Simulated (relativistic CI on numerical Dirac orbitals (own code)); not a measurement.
# Radial parameters of Bh⁷¹⁺

Computed by Dirac-Coulomb-Breit CI, orbitals from a KLI potential per configuration, model QED, unscaled Slater integrals (own radial code, finite nucleus).

Slater integrals F^k, G^k are unscaled and averaged over j, outside the closed core [Ar] 3d10; ζ comes from projecting the Hamiltonian with its Breit term on Σ l·s of the shell.

- 4s2 4p5 4d: ζ(4p) = 3.8142e+06, F^2(4p,4d) = 402280, G^1(4p,4d) = 489940, G^3(4p,4d) = 314550, ζ(4d) = 424250 cm⁻¹; <r>(4p) = 0.2436, <r^2>(4p) = 0.06776, <r>(4d) = 0.2445, <r^2>(4d) = 0.06859 (bohr units).
- 4s2 4p5 4f: ζ(4p) = 3.8079e+06, F^2(4p,4f) = 415460, G^2(4p,4f) = 307340, G^4(4p,4f) = 230920, ζ(4f) = 95219 cm⁻¹; <r>(4p) = 0.2437, <r^2>(4p) = 0.06782, <r>(4f) = 0.2221, <r^2>(4f) = 0.05542 (bohr units).
- 4s 4p6 4d: G^2(4s,4d) = 402910, ζ(4d) = 425490 cm⁻¹; <r>(4s) = 0.2293, <r^2>(4s) = 0.0595, <r>(4d) = 0.2445, <r^2>(4d) = 0.06858 (bohr units).

Averages of the first 10 configurations, taken without configuration mixing, which lowers the lowest level and can move excited configurations by several eV; other configurations of the list can lie among them:

```
Configuration  Parity  States  Average energy above the lowest level (eV)
      4s2 4p6    even       1                                         0.2
   4s2 4p5 4d     odd      60                                       602.3
   4s2 4p5 4f    even      84                                      1007.7
    4s 4p6 4d    even      20                                      1299.2
    4s 4p6 4f     odd      28                                      1704.7
   4s2 4p5 5s     odd      12                                      2000.3
    4p6 4d 4f     odd     140                                      3008.0
      4p6 4d2    even      45                                      2606.4
      4p5 4d3     odd     720                                      3203.6
   4p5 4d2 4f    even    3780                                      3601.2
```

The run behind this needed 2.1 s of wall time on one thread of Arm Neoverse N1. The host was shared with other jobs.
